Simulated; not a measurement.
Species: Po IV. Configuration: [Hg] 6p1.

All-electron calculation, Dirac Kohn-Sham, PBE, spin-unpolarised, spherical densities, finite nucleus; open shells are shared between the two j in proportion to 2j + 1; Fermi nuclear charge, rms radius 5.5628 fm. Program: a radial shooting solver on a logarithmic mesh with Libxc functionals.

Energy parts (eV):
| part | energy |
|---|---|
| total | -605139.05 |
| kinetic | 710060.49 |
| electron-nucleus | -1533754.41 |
| Hartree | 229606.32 |
| exchange-correlation | -11051.45 |

Orbitals (lengths in bohr, moments of r in powers of bohr):
orbital,occ.,eigenvalue (eV),<r>,<r^2>
1s1/2,2,-93064.50,0.01554,0.0003357
2s1/2,2,-16806.37,0.06468,0.005020
2p1/2,2,-16164.30,0.05291,0.003517
2p3/2,4,-13708.18,0.06208,0.004695
3s1/2,2,-4100.560,0.1681,0.03249
3p1/2,2,-3808.128,0.1587,0.02944
3p3/2,4,-3256.318,0.1754,0.03573
3d3/2,4,-2775.623,0.1521,0.02715
3d5/2,6,-2659.082,0.1571,0.02885
4s1/2,2,-975.9707,0.3700,0.1547
4p1/2,2,-847.8515,0.3704,0.1562
4p3/2,4,-710.9539,0.4052,0.1866
4d3/2,4,-502.1756,0.4079,0.1921
4d5/2,6,-476.6253,0.4189,0.2024
4f5/2,6,-205.1223,0.4260,0.2161
4f7/2,8,-199.1432,0.4321,0.2222
5s1/2,2,-200.3052,0.8102,0.7350
5p1/2,2,-155.1474,0.8591,0.8310
5p3/2,4,-127.9964,0.9460,1.008
5d3/2,4,-64.0947,1.142,1.497
5d5/2,6,-60.6031,1.179,1.596
6s1/2,2,-43.5470,1.929,4.156
6p1/2,0.333333,-32.6621,2.208,5.462
6p3/2,0.666667,-29.0153,2.429,6.596

The highest occupied level is 6p3/2 at -29.015 eV. For comparison, the ionisation energy in NIST's Atomic Spectra Database is 36 eV (theoretical). In exact Kohn-Sham theory the highest level is minus the ionisation energy, but local and semilocal functionals leave it too shallow, through self-interaction and a potential that decays too fast; potentials with the right tail come closer. Summed over all electrons, <r^2> = 44.26 bohr^2, which gives a Langevin (diamagnetic) susceptibility term of -35.1 x 10^-6 cm^3/mol. The density falls to 0.001 e/bohr^3 at r = 3.68 bohr. The electron density at the nucleus is 3.216e+06 e/bohr^3.

Beside tabulated values, note that spin-unpolarised runs miss the spin-polarisation part of the exchange energy of open shells.

Cost: the calculation behind this needed 0.23 s of wall time on one thread (processor not recorded).
